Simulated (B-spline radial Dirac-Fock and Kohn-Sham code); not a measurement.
# X-ray lines that fill the 1s vacancy in Es⁴⁺

System: Es⁴⁺ in the configuration 1s2 2s2 2p6 3s2 3p6 3d10 4s2 4p6 4d10 4f14 5s2 5p6 5d10 5f9 6s2 6p6.

The run's input, task.json:

```json
{"items": [{
  "Z": 99,
  "q": 4,
  "cfg": [[1, 0, 2], [2, 0, 2], [2, 1, 6], [3, 0, 2], [3, 1, 6], [3, 2, 10], [4, 0, 2], [4, 1, 6], [4, 2, 10], [4, 3, 14], [5, 0, 2], [5, 1, 6], [5, 2, 10], [5, 3, 9], [6, 0, 2], [6, 1, 6]],
  "A": 252,
  "rrms": 5.8505,
  "do": ["binding", "quiet", "decay"],
  "holes": ["K", "L1", "L2", "L3", "M1", "M2", "M3", "M4", "M5", "N1", "N2", "N3", "N4", "N5", "N6", "N7"]
}]}
```

Launch: `python xray_run.py task.json out`

Model: a relativistic independent-particle model: LDA orbitals of the hole state, radiative multipoles to third order, Auger rates from the Coulomb interaction with a continuum orbital, Dirac-Fock energies. Program: an atomic code on a B-spline grid.

```csv
line,multipole,energy (eV),rate (s⁻¹),share (%)
K-L1,M1,111599.7,3.73e+14,0.202
Kα2 (K-L2),E1,112527.7,5.61e+16,30.4
Kα1 (K-L3),E1,118009.0,8.66e+16,46.8
K-M1,M1,131402.6,1.21e+14,0.0653
Kβ3 (K-M2),E1,131824.6,9.99e+15,5.40
Kβ1 (K-M3),E1,133121.9,2.00e+16,10.8
Kβ5'' (K-M4),E2,133772.2,4.15e+14,0.224
Kβ5' (K-M5),E2,134020.6,4.52e+14,0.244
K-N1,M1,136502.7,3.63e+13,0.0196
Kβ2'' (K-N2),E1,136697.9,2.55e+15,1.38
Kβ2' (K-N3),E1,137051.4,5.38e+15,2.91
K-N4,E2,137358.3,1.29e+14,0.0697
K-N5,E2,137421.4,1.41e+14,0.0764
K-O2,E1,138034.8,6.61e+14,0.358
K-O3,E1,138124.1,1.39e+15,0.754
K-O4,E2,138246.3,3.00e+13,0.0162
K-O5,E2,138259.8,3.25e+13,0.0176
K-P2,E1,138363.6,1.26e+14,0.0680
K-P3,E1,138380.2,2.48e+14,0.134
```

The listed lines hold 100.0 % of the radiative rate. The radiative width is 122 eV in the length form and 125 eV in the velocity form; the two differ because the transition energies are not eigenvalue differences of the potential that gave the orbitals. Kα2/Kα1 is 0.648 and Kβ/Kα is 0.292.

Values without a named source are computed, but for edge energies of neutral atoms, which are taken from tables.
